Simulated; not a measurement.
Consider the ligand exchange at the Si–Se bond: `CO[SiH](F)[SeH]` + CH₃SH → `CO[SiH](F)SC` + H₂Se.

Isolated molecules relaxed with PBE0-D4/def2-TZVP; ΔE leaves out vibrations. CCSD(T)/CBS is the MP2 limit (def2-TZVPP, def2-QZVPP) plus CCSD(T) − MP2 in def2-TZVPP, frozen cores. This one scheme is used for every species. Functionals use def2-TZVPP. For Se outer-core shells are correlated without core-valence functions, which leaves a few kJ/mol of doubt a bond. Scalar relativity is left out up to krypton. Each species was taken in one conformer, which may not be the lowest.

```csv
level,ΔE (kcal/mol)
r2SCAN-D4,-1.1
B2PLYP,-0.7
CCSD/def2-TZVPP,-0.6
MP2/def2-QZVPP,-0.5
```

(1) What does CCSD(T)/CBS give? (Best estimate.)

Largest T1 diagnostic among the species: 0.011.

Answers

(1) The program gave: -0.5 kcal/mol. The listed levels differ from it by -0.6, -0.2, -0.1, 0.0 kcal/mol.

The D4 term adds −0.9 kcal/mol with B3LYP and −0.5 kcal/mol with PBE0; it sums over pairs of atoms, weighted by their polarisabilities, and B3LYP, whose exchange is more repulsive, gets the larger term.

B3LYP here is the variant with VWN-RPA as its local correlation; programs differ in this.

CCSD(T)/CBS has its own doubt, a few kJ/mol and more with outer-core shells, so smaller differences from it don't rank the levels.

Wall-clock times of runs on species here (3 to 13 atoms): PBE0-D4/def2-TZVPP single point (4 runs), 0.35 to 3.3 s each on 2 to 4 threads, plus one NVIDIA H100 GPU for one of the runs; PBE0-D4/def2-TZVP relaxation (4 runs), 2.7 to 38 s each on 2 to 4 threads, plus one NVIDIA H100 GPU for one of the runs. They ran on various AMD EPYC and Intel Xeon processors. The hosts and some GPUs were shared, and the program was a development build.
